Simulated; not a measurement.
C2F2N2O2Ti (`O=C=[N][Ti]([F])([F])[N]=C=O`), 9 atoms. The species carries charge 0 and has multiplicity 1. Correlated methods include outer-core shells of Ti, which these sets cover unevenly. Scalar relativity is left out up to krypton. Hardware: A = 2 threads of an AMD EPYC 7R13 on a shared host and a share of an NVIDIA H100 80 GB; B = 2 threads of an AMD EPYC 7R13 on a shared host. Correlated methods freeze the cores. Open-shell runs search over several starts.

(1) Give the basis size and wall time and peak host memory of each of these runs. UHF-MP2/def2-QZVPP energy of the cation [A]; RKS PBE0-D4/def2-QZVPP energy [A]; UKS PBE-D4/def2-TZVPP energy of the cation [A]; RKS ωB97M-V/def2-SVP energy [B]; RKS PBE-D4/def2-TZVPP energy and forces [A]; UKS ωB97X-V/def2-TZVPP energy of the cation [A]; RKS PBE0-D4/def2-TZVPP energy [A]; UKS r2SCAN-D4/def2-TZVPP energy of the cation [A]; UKS B3LYP-D4/def2-TZVPP energy of the cation [A]; RKS CAM-B3LYP-D4/def2-TZVPP energy [A]; UKS PBE0-D4/def2-TZVPP energy of the cation [A]; UKS B2PLYP (frozen core)/def2-TZVPP energy of the cation [A]. (Best estimate.)

## Answers

(1) The calculation gave: Other jobs shared the machine, so times are rough.

| level | job | functions | wall time | peak host memory (GiB) |
| --- | --- | --- | --- | --- |
| RKS CAM-B3LYP-D4/def2-TZVPP | energy [A] | 312 | 8.5 s | 0.87 |
| RKS PBE-D4/def2-TZVPP | energy and forces [A] | 312 | 9.5 s | 0.83 |
| RKS PBE0-D4/def2-TZVPP | energy [A] | 312 | 9.5 s | 0.86 |
| RKS PBE0-D4/def2-QZVPP | energy [A] | 549 | 11 s | 1.1 |
| UKS B3LYP-D4/def2-TZVPP | energy of the cation [A] | 312 | 12 s | 0.94 |
| RKS ωB97M-V/def2-SVP | energy [B] | 143 | 14 s | 0.61 |
| UKS PBE0-D4/def2-TZVPP | energy of the cation [A] | 312 | 15 s | 0.95 |
| UKS PBE-D4/def2-TZVPP | energy of the cation [A] | 312 | 15 s | 0.92 |
| UKS ωB97X-V/def2-TZVPP | energy of the cation [A] | 312 | 18 s | 1.1 |
| UKS r2SCAN-D4/def2-TZVPP | energy of the cation [A] | 312 | 26 s | 1 |
| UKS B2PLYP (frozen core)/def2-TZVPP | energy of the cation [A] | 312 | 33 s | 1.4 |
| UHF-MP2/def2-QZVPP | energy of the cation [A] | 549 | 2.6 min | 1.3 |

B3LYP here is the variant with VWN-RPA as its local correlation; programs differ in this.
